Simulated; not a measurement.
Start from `N=[C](N)[InH2]` and change one atom or group to get `N=C(N)[TeH]`.

PBE0-D4/def2-TZVP geometries, multiplicity 1. Each molecule was computed in one conformer, which needn't be the lowest.

Elements past krypton have def2 core potentials.  Spin–orbit coupling is left out; it splits and shifts lone-pair levels of the heavy atoms by tenths of an eV.

```tsv
property	`N=[C](N)[InH2]`
HOMO–LUMO gap (PBE/def2-TZVPP) / eV	2.53
size of the dipole moment (B3LYP/def2-TZVPP) / D	2.32
ideal-gas entropy at 298 K and 1 bar (rigid rotor, harmonic PBE0-D4/def2-TZVP) / J/(mol·K)	340
HOMO–LUMO gap (B3LYP/def2-TZVPP) / eV	4.02
zero-point energy (PBE0-D4/def2-TZVP) / kJ/mol	155.6
HOMO energy (PBE0/def2-TZVPP) / eV	-6.52
```

Give the same properties after the change, and the shifts. (Estimate.)

The program gave:
| property | `N=C(N)[TeH]` | shift |
| --- | --- | --- |
| HOMO–LUMO gap (PBE/def2-TZVPP) / eV | 3.58 | 1.05 |
| size of the dipole moment (B3LYP/def2-TZVPP) / D | 1.63 | -0.69 |
| ideal-gas entropy at 298 K and 1 bar (rigid rotor, harmonic PBE0-D4/def2-TZVP) / J/(mol·K) | 321 | -19 |
| HOMO–LUMO gap (B3LYP/def2-TZVPP) / eV | 4.99 | 0.97 |
| zero-point energy (PBE0-D4/def2-TZVP) / kJ/mol | 144.7 | -10.9 |
| HOMO energy (PBE0/def2-TZVPP) / eV | -6.52 | 0.00 |

The zero-point energy changes by -10.9 kJ/mol with -3 modes. Dipoles are sizes alone; their direction can turn.

B3LYP here is the variant with VWN-RPA as its local correlation; programs differ in this.

Positive LUMOs are unbound, so they and the gaps depend on the basis.

Wall-clock times of runs on species here (8 to 9 atoms): PBE0-D4/def2-TZVPP single point (2 runs), 2.7 to 4 s each; PBE0-D4/def2-TZVP relaxation (2 runs), 44 to 97 s each; PBE0-D4/def2-TZVP vibrational analysis (2 runs), 1.8 to 3 min each. They ran on 2 threads of Arm Neoverse V1 or Arm Neoverse V2. The hosts were shared with other jobs. The program was a development build.
